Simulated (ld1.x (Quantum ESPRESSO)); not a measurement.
**Which change was made? (Po, ultrasoft)**

polonium (Po), ultrasoft, made with ld1.x (Quantum ESPRESSO) 7.5 (LDA (PZ), scalar-relativistic). Core [Xe] 4f14 5d10, reference 6s2 6p4. Waves: 6s (bound): rcut 1.70, rcutus 2.05 bohr; 6s channel at 1.9 Ry: rcut 1.70, rcutus 2.05 bohr; 6p (bound): rcut 1.70, rcutus 1.90 bohr; 6p channel at 0.85 Ry: rcut 1.70, rcutus 1.90 bohr. Local part: all-electron potential smoothed inside 1.70 bohr (lloc = -2). Core correction: Bessel-smoothed model core inside 1.60 bohr. Augmentation charge: built from norm-conserving waves at rcut, not smoothed further.

Cutoffs, loose and tight: the cutoffs (Ry, on a coarse ladder) from which the occupation-weighted sum of valence levels, in a spherical-Bessel basis at the reference potential, stays within 10 and 1 mRy of its value at 400 Ry. They do not see the model core or the augmentation charge, which bear on the density cutoff. Test errors are all-electron minus pseudo excitation energies from the reference, over the configurations 6s2 6p3; 6s2 6p2; 6s2 6p1; 6s1 6p4; 6s1 6p5; 6s0 6p6; 6s2 6p3.5 (two spin-polarised tests are not counted in the largest error); variants that change the core or the reference have their own tests. The largest error is taken over the tests solved by every variant that gives reliable tests at all, those not shown here included: 6s1 6p4; 6s2 6p1; 6s2 6p2.

The base gives: outcome: generated; cutoff, loose: 15 Ry; cutoff, tight: 30 Ry; bound ghosts: d; largest test error (meV): -215.

Q: After one change the result is: outcome: generated, overlap not positive; bound ghosts: p, d (s not tested, overlap not positive); largest test error (meV): -207. Which change was it?
A. augmentation PSQ, inside the norm-conserving radii
B. type TM semilocal; waves now 6p (bound): rc 1.90 bohr; 6s (bound): rc 2.05 bohr; local potential the s channel
C. local potential all-electron potential smoothed inside 0.76 bohr (lloc = -2)
D. waves 6p (bound): rcut 1.70, rcutus 1.88 bohr; 6p channel at 0.85 Ry: rcut 1.70, rcutus 1.88 bohr

A: C. The others give: waves 6p (bound): rcut 1.70, rcutus 1.88 bohr; 6p channel at 0.85 Ry: rcut 1.70, rcutus 1.88 bohr → outcome: failed: run_pseudo: Errors in PS-KS equation | augmentation PSQ, inside the norm-conserving radii → outcome: failed: chargeps: negative rho | type TM semilocal; waves now 6p (bound): rc 1.90 bohr; 6s (bound): rc 2.05 bohr; local potential the s channel → outcome: generated; cutoff, loose: 30 Ry; cutoff, tight: 55 Ry; bound ghosts: none; largest test error (meV): -157. A file whose overlap is not positive is unfit for use, and its test errors describe a broken file.

Timing: 5 timed runs behind this (2 unconverged or failed) lasted 0.13 to 1.6 s of wall time each (median 1.4 s), on one thread (processor not recorded).
